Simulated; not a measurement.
Born–Oppenheimer molecular dynamics of F₃H₅OSi₂ (11 atoms, charge 0, multiplicity 1). It starts at the highest image of a converged band. Of that band: Neighbouring images differ by up to 1.8 eV, so the band resolves the path poorly. A vibrational analysis at the climbing image gives one clearly imaginary mode, 1332i cm⁻¹: a first-order saddle point.

Theory: RKS B3LYP-D4/def2-SVP.

- ensemble: NVE (velocity Verlet)
- time step: 0.5 fs
- steps asked: 200
- starting velocities drawn for: 100 K
- seed: 10921

First frame:

```xyz
11
Properties=species:S:1:pos:R:3
Si -0.179 0.130 -0.073
H -0.179 0.696 1.512
F 1.155 -0.722 0.234
F 0.009 1.637 -0.613
F -0.602 -0.587 -1.485
O -1.746 -0.347 0.656
Si -3.144 -1.203 0.104
H -2.729 -2.575 -0.270
H -4.064 -1.212 1.268
H -3.720 -0.460 -1.040
H -1.195 0.210 1.496
```

Q: What does the run give?

A: The run went to its last step.

- steps done: 200
- time covered: 100 fs
- mean temperature over the second half: 1403 K
- spread of the potential energy over the second half: 25.2 meV per atom
- mean potential energy of the second half above the start: -137.9 meV per atom

The conserved energy stayed within 0.14 meV per atom of its start (net change 0.058 meV per atom), so the integration is sound. The kinetic energy rose, since the run started high on the potential surface and went downhill. It ends in pieces (F3H3OSi2 + H2), so much of that is their flight and rotation, not heat. A run of 0.1 ps of so small a system gives no equilibrium averages. The orbitals stay closed-shell, which can raise the energy where a bond breaks towards radicals; this wasn't checked here.

Q: What happens to the structure?

A: Between its relaxed ends the band would form Si1–O6, H2–H11 and break Si1–H2, O6–H11. These pairs go: Si1–O6 1.79 → 1.72 Å, H2–H11 1.13 → 0.81 Å, Si1–H2 1.68 → 9.60 Å, O6–H11 1.15 → 11.05 Å. In the last frame they stand as after the step (other bonds may differ from the relaxed reactants and products). It ends as F3H3OSi2 + H2. Pairs count as bonded within 1.25 times the sum of covalent radii (0.12 Å more for H–H). Another seed would give other details.

Q: How do temperature and energy run in time?

A: 
| time (fs) | T (K) | potential energy less start (eV) | conserved less start (meV/atom) |
| --- | --- | --- | --- |
| 0 | 100 | 0.000 | 0.00 |
| 5 | 110 | -0.011 | 0.03 |
| 10 | 387 | -0.334 | 0.00 |
| 15 | 1006 | -1.054 | 0.00 |
| 20 | 1428 | -1.545 | -0.04 |
| 25 | 1597 | -1.742 | -0.10 |
| 30 | 1743 | -1.911 | -0.01 |
| 35 | 1799 | -1.976 | 0.02 |
| 40 | 1572 | -1.713 | -0.06 |
| 45 | 1395 | -1.507 | -0.03 |
| 50 | 1202 | -1.282 | 0.06 |
| 55 | 1025 | -1.076 | -0.01 |
| 60 | 1157 | -1.230 | -0.05 |
| 65 | 1402 | -1.514 | 0.04 |
| 70 | 1499 | -1.627 | 0.00 |
| 75 | 1718 | -1.883 | -0.10 |
| 80 | 1772 | -1.946 | 0.00 |
| 85 | 1548 | -1.685 | 0.03 |
| 90 | 1509 | -1.641 | -0.12 |
| 95 | 1290 | -1.385 | -0.02 |
| 100 | 1089 | -1.150 | 0.06 |

The run took 5.3 min on 4 threads of Arm Neoverse V1, on a shared host, peak memory 0.28 GiB.
